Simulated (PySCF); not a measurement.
**Working out the ionisation energy of Zr**

Zr [Kr] 4d2 5s2 (3F) → Zr⁺ [Kr] 4d2 5s1 (4F). Computed with PySCF 2.14 in x2c-TZVPPall with one added diffuse shell each of s, p, d, f type (9s7p7d3f1g, 95 functions), with scalar relativity by spin-free X2C-1e. Frozen: [Ar] 3d10. Energies in hartree (1 hartree = 27.21139 eV):

```json
{"part": "UHF", "Zr (lower)": "-3596.185143", "Zr⁺ (upper)": "-3595.994495"}
{"part": "CCSD correlation", "Zr (lower)": "-0.287947", "Zr⁺ (upper)": "-0.242813"}
{"part": "(T)", "Zr (lower)": "-0.011129", "Zr⁺ (upper)": "-0.005651"}
```

Task: What does Hartree-Fock give?

Result: (-3595.994495) − (-3596.185143) = 0.190648 hartree = 5.188 eV.

Task: What do CCSD and CCSD(T) give?

Result: The CCSD correlation energies differ by 0.045134 hartree = 1.228 eV and the triples by 0.005478 hartree = 0.149 eV, so CCSD gives 6.416 eV and CCSD(T) 6.565 eV.

Measured between the centres of the two terms (NIST): 6.639 eV, so CCSD(T) (valence and next inner shell) is off by -0.074 eV.

What remains against the reference includes basis incompleteness, the frozen core and higher excitations.

Time and hardware: of two of the runs behind this (PySCF), the shorter took 33 s of wall time and the longer 45 s, on one thread of Arm Neoverse V2. The hosts were shared, so the times are rough. Work shared with other runs, such as the integrals, isn't counted.
